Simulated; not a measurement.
```yaml
crystal:
  periodic: [false, false, false]
  atoms:
    - {symbol: Ge, position_ang: [-1.521700, -1.087984, -1.129689]}
    - {symbol: Ge, position_ang: [1.610191, 1.210067, -0.439687]}
    - {symbol: Ge, position_ang: [-0.979420, 1.427086, 1.472332]}
    - {symbol: O, position_ang: [-2.989571, -0.441344, 0.319650]}
    - {symbol: O, position_ang: [2.720172, 1.522721, -1.631208]}
    - {symbol: O, position_ang: [-1.594505, -0.549262, 0.839209]}
    - {symbol: O, position_ang: [2.096260, 0.672069, 1.291677]}
    - {symbol: O, position_ang: [1.395528, -0.931553, -0.856600]}
    - {symbol: O, position_ang: [-2.596611, 1.964404, 0.571500]}
    - {symbol: O, position_ang: [2.982839, -0.484009, 1.155138]}
    - {symbol: O, position_ang: [-1.670437, -2.847450, -0.788306]}
    - {symbol: O, position_ang: [-0.041672, 1.741337, -0.150055]}
    - {symbol: H, position_ang: [1.884798, -0.938234, -1.709444]}
    - {symbol: H, position_ang: [3.858583, -0.054782, 1.029392]}
    - {symbol: H, position_ang: [-2.309412, 2.349824, -0.284579]}
    - {symbol: H, position_ang: [-1.885992, -3.040252, 0.146010]}
    - {symbol: H, position_ang: [-3.047250, 0.650809, 0.325528]}
    - {symbol: H, position_ang: [2.088210, -1.163458, -0.160849]}
basis:
  gaussian: {orbitals: def2-TZVP}
total_charge: 1
magnetization: {spin_polarized: true, initial_magnetization: 1}
hamiltonian: {xc: pbe0, dispersion: d4}
scf: {omitted_lower_state_checks: [starts]}
output: {orbitals: {seedname: orbitals}}
```

```sh
$ dft run in.yaml --threads 4 --pin off --events-out ev --progress --plain --max-ram 6963MiB
```

Q: Does this run fit into the memory that it is given?

A: No. It has 459 basis functions, and the program plans for 8 GiB where 7 GiB are given.

Timing: the PBE0-D4/def2-TZVP single point behind this (18 atoms in its input) lasted 20 s of wall time on 4 threads of Intel Xeon at 2.5 GHz. The host was shared, and the program was a development build.
